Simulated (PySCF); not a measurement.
H₄F₂Ga₂, singlet, geometry from GFN2-xTB (such geometries of metal compounds can be far from the true shape); DF-HF/STO-3G in PySCF.

The PySCF input:
```python
from pyscf import gto, scf

mol = gto.M(
    atom='''
Ga    1.56446201    0.01320108    0.00068489
Ga   -1.56446201   -0.01320108   -0.00068489
F    -0.01047728    1.24119614    0.00902794
H     2.15845771    0.00795785    1.41089961
H     2.15951905    0.02847765   -1.40900930
F     0.01047728   -1.24119614   -0.00902794
H    -2.15951905   -0.02847765    1.40900930
H    -2.15845771   -0.00795785   -1.41089961
''',
    basis='sto-3g',
    verbose=4,
)

mf = scf.RHF(mol)
mf = mf.density_fit(auxbasis='def2-universal-jkfit')
mf.kernel()
```

Output, abridged:

```
PySCF version 2.14.0

[INPUT] verbose = 4
[INPUT] num. atoms = 8
[INPUT] num. electrons = 84
[INPUT] charge = 0
[INPUT] spin (= nelec alpha-beta = 2S) = 0
[INPUT] symmetry False subgroup None
[INPUT] Mole.unit = angstrom
[INPUT] Symbol           X                Y                Z      unit          X                Y                Z       unit  Magmom
[INPUT]  1 Ga     1.564462010000   0.013201080000   0.000684890000 AA    2.956404731187   0.024946425748   0.001294254525 Bohr   0.0
[INPUT]  2 Ga    -1.564462010000  -0.013201080000  -0.000684890000 AA   -2.956404731187  -0.024946425748  -0.001294254525 Bohr   0.0
[INPUT]  3 F     -0.010477280000   1.241196140000   0.009027940000 AA   -0.019799189730   2.345520771467   0.017060334069 Bohr   0.0
[INPUT]  4 H      2.158457710000   0.007957850000   1.410899610000 AA    4.078893923356   0.015038157040   2.666213852156 Bohr   0.0
[INPUT]  5 H      2.159519050000   0.028477650000  -1.409009300000 AA    4.080899565281   0.053814959171  -2.662641683965 Bohr   0.0
[INPUT]  6 F      0.010477280000  -1.241196140000  -0.009027940000 AA    0.019799189730  -2.345520771467  -0.017060334069 Bohr   0.0
[INPUT]  7 H     -2.159519050000  -0.028477650000   1.409009300000 AA   -4.080899565281  -0.053814959171   2.662641683965 Bohr   0.0
[INPUT]  8 H     -2.158457710000  -0.007957850000  -1.410899610000 AA   -4.078893923356  -0.015038157040  -2.666213852156 Bohr   0.0

nuclear repulsion = 548.996308084436
number of shells = 26
number of NR pGTOs = 150
number of NR cGTOs = 50
basis = sto-3g
ecp = {}

******** <class 'pyscf.df.df_jk.DFRHF'> ********
method = DFRHF
initial guess = minao
damping factor = 0
level_shift factor = 0
DIIS = <class 'pyscf.scf.diis.CDIIS'>
diis_start_cycle = 1
diis_space = 8
diis_damp = 0
SCF conv_tol = 1e-09
SCF conv_tol_grad = None
SCF max_cycles = 50
direct_scf = False
Set gradient conv threshold to 3.16228e-05
Initial guess from minao.
******** <class 'pyscf.df.df.DF'> ********
auxbasis = def2-universal-jkfit
init E= -3994.78454468343
  HOMO = -0.73374975968313  LUMO = -0.330715217471288  gap/eV = 10.96713
cycle= 1 E= -4000.0410411053  delta_E= -5.26  |g|= 0.648  |ddm|= 2.84
  HOMO = -0.101991664907886  LUMO = 0.286256387608792  gap/eV = 10.56477
cycle= 2 E= -4000.25243760036  delta_E= -0.211  |g|= 0.129  |ddm|= 1.46
  HOMO = -0.225888228749511  LUMO = 0.23419518247404  gap/eV = 12.51951
cycle= 3 E= -4000.26120166013  delta_E= -0.00876  |g|= 0.0399  |ddm|= 0.27
  HOMO = -0.255901036101374  LUMO = 0.229920057214005  gap/eV = 13.21987
cycle= 4 E= -4000.26243012148  delta_E= -0.00123  |g|= 0.0157  |ddm|= 0.101
  HOMO = -0.25934446300086  LUMO = 0.228959781844918  gap/eV = 13.28744
cycle= 5 E= -4000.26276034595  delta_E= -0.00033  |g|= 0.00715  |ddm|= 0.0583
  HOMO = -0.262438389431068  LUMO = 0.228812765169317  gap/eV = 13.36762
cycle= 6 E= -4000.26289044535  delta_E= -0.00013  |g|= 0.00262  |ddm|= 0.0506
  HOMO = -0.263155387395602  LUMO = 0.229054244891546  gap/eV = 13.39371
cycle= 7 E= -4000.26290971113  delta_E= -1.93e-05  |g|= 0.000904  |ddm|= 0.0224
  HOMO = -0.263336180270109  LUMO = 0.229135980499484  gap/eV = 13.40085
cycle= 8 E= -4000.26291151307  delta_E= -1.8e-06  |g|= 0.000236  |ddm|= 0.00724
  HOMO = -0.26343396049637  LUMO = 0.229151939764565  gap/eV = 13.40395
cycle= 9 E= -4000.26291162222  delta_E= -1.09e-07  |g|= 9.84e-05  |ddm|= 0.00176
  HOMO = -0.263447900491279  LUMO = 0.229140102560184  gap/eV = 13.40400
cycle= 10 E= -4000.26291163323  delta_E= -1.1e-08  |g|= 2.99e-05  |ddm|= 0.000401
  HOMO = -0.26343806756957  LUMO = 0.229139813878981  gap/eV = 13.40373
cycle= 11 E= -4000.26291163463  delta_E= -1.4e-09  |g|= 3.24e-06  |ddm|= 0.000197
  HOMO = -0.26343694660717  LUMO = 0.229140335104796  gap/eV = 13.40371
cycle= 12 E= -4000.26291163464  delta_E= -1e-11  |g|= 7.74e-07  |ddm|= 1.69e-05
  HOMO = -0.26343703290895  LUMO = 0.229140291666635  gap/eV = 13.40371
Extra cycle  E= -4000.26291163465  delta_E= -5.46e-12  |g|= 3.91e-07  |ddm|= 2.15e-06
converged SCF energy = -4000.26291163465
```
